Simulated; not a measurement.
S XV, 2 electrons, occupied as [He]. All-electron calculation, scalar-relativistic Kohn-Sham, LDA (Slater exchange, VWN5 correlation), spin-polarised, spherical densities, finite nucleus; Fermi nuclear charge, rms radius 3.2611 fm. Program: a radial shooting solver on a logarithmic mesh with Libxc functionals.

Normalised radial functions P(r) = r R(r), r in bohr:

r             1s       2s
0.005056  0.5941   0.2008
0.006744  0.7698   0.2599
0.008995  0.9886   0.3334
0.012     1.2544   0.4221
0.01613   1.5757   0.5280
0.02151   1.9252   0.6403
0.02869   2.2863   0.7500
0.03827   2.6147   0.8352
0.05104   2.8445   0.8613
0.06808   2.8962   0.7810
0.0908    2.7012   0.5425
0.1211    2.2428   0.1125
0.1615    1.5958  -0.4854
0.2154    0.9247  -1.1279
0.2873    0.4076  -1.5921
0.3863    0.1201  -1.6493
0.5152    0.0223  -1.2597
0.6872    0.0022  -0.6777
0.9166    0.0001  -0.2347
1.222     0.0000  -0.0459

1s: eigenvalue -3116.0 eV, 0 radial nodes, <r> = 0.0960 bohr, 90 % of the charge inside 0.171 bohr. 2s (empty): eigenvalue -719.85 eV, 1 radial node at r = 0.129 bohr, <r> = 0.399 bohr, 90 % of the charge inside 0.609 bohr.

Time and hardware: the run behind this took 0.04 s (wall time) on one thread (processor not recorded).
